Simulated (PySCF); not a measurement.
**J couplings in C$_{6}$H$_{5}$Cl$_{2}$F$_{3}$**

Molfile (atoms numbered from 1):
```
C6H5Cl2F3
     RDKit          3D

 16 16  0  0  0  0  0  0  0  0999 V2000
    3.8554    1.8880    0.1767 F   0  0  0  0  0  0  0  0  0  0  0  0
    3.0327    0.8580   -0.0113 C   0  0  0  0  0  0  0  0  0  0  0  0
    3.7850   -0.2180   -0.2692 F   0  0  0  0  0  0  0  0  0  0  0  0
    2.3947    0.6301    1.1412 F   0  0  0  0  0  0  0  0  0  0  0  0
    2.0561    1.1088   -1.1498 C   0  0  1  0  0  0  0  0  0  0  0  0
    1.0702   -0.0630   -1.3302 C   0  0  0  0  0  0  0  0  0  0  0  0
   -0.2081    0.3409   -0.5802 C   0  0  0  0  0  0  0  0  0  0  0  0
   -0.0970    1.8342   -0.5419 C   0  0  0  0  0  0  0  0  0  0  0  0
   -1.4061    2.8264   -0.0771 Cl  0  0  0  0  0  0  0  0  0  0  0  0
    1.1323    2.2632   -0.8655 C   0  0  0  0  0  0  0  0  0  0  0  0
    1.6594    3.8871   -0.8985 Cl  0  0  0  0  0  0  0  0  0  0  0  0
    2.6743    1.2837   -2.0444 H   0  0  0  0  0  0  0  0  0  0  0  0
    1.4919   -1.0189   -0.9911 H   0  0  0  0  0  0  0  0  0  0  0  0
    0.8494   -0.1621   -2.4023 H   0  0  0  0  0  0  0  0  0  0  0  0
   -0.2414   -0.0587    0.4478 H   0  0  0  0  0  0  0  0  0  0  0  0
   -1.1264    0.0093   -1.0880 H   0  0  0  0  0  0  0  0  0  0  0  0
  1  2  1  0
  2  3  1  0
  2  4  1  0
  2  5  1  0
  5  6  1  0
  6  7  1  0
  7  8  1  0
  8  9  1  0
  8 10  2  0
 10 11  1  0
 10  5  1  0
  5 12  1  6
  6 13  1  0
  6 14  1  0
  7 15  1  0
  7 16  1  0
M  END
```

Indirect spin–spin couplings were computed at B3LYP/pcJ-1 (spin–dipole term only in couplings to heteroatoms) (PySCF 2.14) on a PBE0-D3(BJ)/def2-SVP structure, for the isolated molecule, without vibrational or relativistic corrections. Couplings are averaged over pairs made equivalent by symmetry, fast rotation or ring inversion, so a value needn't be that of the named pair in this geometry, while other rotamers aren't included; one pair stands for each set, and the list holds a selection of those of at least 0.8 Hz over up to four bonds, among pairs with at least one F or H atom (others weren't computed). One-bond C–F couplings come out tens of Hz too large with common functionals.

Isotopes: ¹⁹F, ¹³C, ¹H.

| pair | bonds | J (Hz) |
| --- | --- | --- |
| F1, C2 | 1 | -346.5 |
| C5, H12 | 1 | ? |
| C6, H13 | 1 | 142.5 |
| C6, H14 | 1 | 138.8 |
| C7, H15 | 1 | ? |
| C7, H16 | 1 | 144.2 |
| F1, F3 | 2 | 62.1 |
| F1, C5 | 2 | 30.3 |
| C5, H13 | 2 | ? |
| C6, H16 | 2 | -2.7 |
| C7, H13 | 2 | -1.6 |
| C7, H14 | 2 | -3.9 |
| C8, H15 | 2 | -10.1 |
| C10, H12 | 2 | -8.3 |
| F1, C6 | 3 | 1.7 |
| C2, H13 | 3 | ? |
| C2, H14 | 3 | 9.0 |
| C5, H15 | 3 | ? |
| C5, H16 | 3 | 5.9 |
| C10, H15 | 3 | ? |
| C10, H16 | 3 | 7.8 |
| H12, H14 | 3 | ? |
| H14, H16 | 3 | 10.8 |
| F1, C8 | 4 | ? |
| C2, H16 | 4 | 3.3 |
| H12, H15 | 4 | 3.8 |

Question: Estimate the withheld couplings, with signs.

Answer: 
- ¹J(C5,H12) = 146.5 Hz (bond length 1.101 Å, sp3 carbon)
- ¹J(C7,H15) = 141.3 Hz (bond length 1.103 Å, sp3 carbon)
- ²J(C5,H13) = -2.4 Hz (angle at C6 112°)
- ³J(C2,H13) = 5.5 Hz (dihedral angle 27°)
- ³J(C5,H15) = -1.5 Hz (dihedral angle 95°)
- ³J(C10,H15) = 7.3 Hz (dihedral angle 106°)
- ³J(H12,H14) = 10.8 Hz (dihedral angle 27°)
- ⁴J(F1,C8) = 2.0 Hz (mean over equivalent pairs that range from 0.0 to 5.0 Hz in this conformer)

Timing: the B3LYP/pcJ-1 indirect spin-spin coupling run behind this (16 atoms in its input) took 81 s on 2 threads of Intel Xeon Platinum 8488C, with a peak memory of 2 GiB. The host was shared with other jobs.
